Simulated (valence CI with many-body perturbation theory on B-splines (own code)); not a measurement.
## Mt93+: what each term of the Hamiltonian does

Computed by valence CI with perturbative core correlation (CI+MBPT): six valence electrons over a frozen Dirac-Fock core [Ne], a basis of 9 s, 9 p, 8 d, 6 f, 3 g, 1 h functions for each j, with the one-electron correlation potential Σ1, the two-electron term Σ2, the three-electron term Σ3, Breit, model QED; selected CI, second order for the rest, scaled by the run's own slope (own B-spline code, finite nucleus).

The last digits are not significant, and no measured levels were compared; by estimate large intervals hold to a few tenths of a per cent, small ones and those within an open d or f shell to about a per cent. Among the levels kept, up to 1500 cm⁻¹ of a level comes from second order outside the variational space, and about a tenth of that is noise between levels of different J, which matters for small intervals.

Each rung adds one term. CI alone is the Dirac-Coulomb CI over the frozen core; QED comes last and gives the full result, which names the levels. Energies are above (3s^2 3p1/2^2 3p3/2^2) J=2 on the same rung, in eV.

Levels are named by their leading jj configuration (3d3/2^4 stands for four electrons in 3d with j = 3/2), which in mixed levels can hold well under half, so a name can repeat and another be missing.

| Level | CI alone |
| --- | --- |
| (3s^2 3p1/2^2 3p3/2^2) J=0 | 31.1 |
| (3s^2 3p1/2^2 3p3/2 3d3/2) J=2 | 398.1 |
| (3s^2 3p1/2^2 3p3/2 3d3/2) J=3 | 414.2 |
| (3s^2 3p1/2^2 3p3/2 3d3/2) J=1 | 413.0 |
| (3s^2 3p1/2^2 3p3/2 3d3/2) J=0 | 411.5 |
| (3s^2 3p1/2^2 3d3/2^2) J=2 | 813.4 |
| (3s^2 3p1/2^2 3d3/2^2) J=0 | 853.3 |
| (3s^2 3p1/2^2 3p3/2 3d5/2) J=4 | 888.0 |
| (3s^2 3p1/2^2 3p3/2 3d5/2) J=2 | 902.8 |
| (3s^2 3p1/2^2 3p3/2 3d5/2) J=3 | 931.4 |
| (3s^2 3p1/2^2 3p3/2 3d5/2) J=1 | 948.8 |
| (3s^2 3p1/2^2 3d3/2 3d5/2) J=3 | 1313.1 |
| (3s^2 3p1/2^2 3d3/2 3d5/2) J=2 | 1330.1 |
| (3s^2 3p1/2^2 3d3/2 3d5/2) J=4 | 1338.9 |
| (3s^2 3p1/2^2 3d3/2 3d5/2) J=1 | 1337.7 |
| (3s^2 3p1/2^2 3d5/2^2) J=4 | 1826.5 |

Question: What do these energies become with core correlation, Breit and QED?

Answer: (3s^2 3p1/2^2 3p3/2^2) J=0 33.1 (+2.03); (3s^2 3p1/2^2 3p3/2 3d3/2) J=2 391.6 (-6.50); (3s^2 3p1/2^2 3p3/2 3d3/2) J=3 405.8 (-8.38); (3s^2 3p1/2^2 3p3/2 3d3/2) J=1 407.0 (-6.07); (3s^2 3p1/2^2 3p3/2 3d3/2) J=0 407.8 (-3.69); (3s^2 3p1/2^2 3d3/2^2) J=2 800.4 (-12.91); (3s^2 3p1/2^2 3d3/2^2) J=0 844.4 (-8.96); (3s^2 3p1/2^2 3p3/2 3d5/2) J=4 872.3 (-15.66); (3s^2 3p1/2^2 3p3/2 3d5/2) J=2 888.4 (-14.39); (3s^2 3p1/2^2 3p3/2 3d5/2) J=3 915.7 (-15.71); (3s^2 3p1/2^2 3p3/2 3d5/2) J=1 936.0 (-12.82); (3s^2 3p1/2^2 3d3/2 3d5/2) J=3 1291.6 (-21.49); (3s^2 3p1/2^2 3d3/2 3d5/2) J=2 1309.2 (-20.88); (3s^2 3p1/2^2 3d3/2 3d5/2) J=4 1314.2 (-24.66); (3s^2 3p1/2^2 3d3/2 3d5/2) J=1 1320.1 (-17.61); (3s^2 3p1/2^2 3d5/2^2) J=4 1795.8 (-30.75).

Question: How does the ionisation energy move along the ladder, and which term matters most?

Answer: CI alone 14966, + Σ1 14967, + Σ2 14967, + Σ3 14966, + Breit 14948, + QED 14943 eV. The largest step is Breit, -18 eV. NIST lists 14900 ± 400 eV (theoretical).

The run behind this took 6.8 min on one thread of Intel Xeon at 2.3 GHz. The host was shared with other jobs.
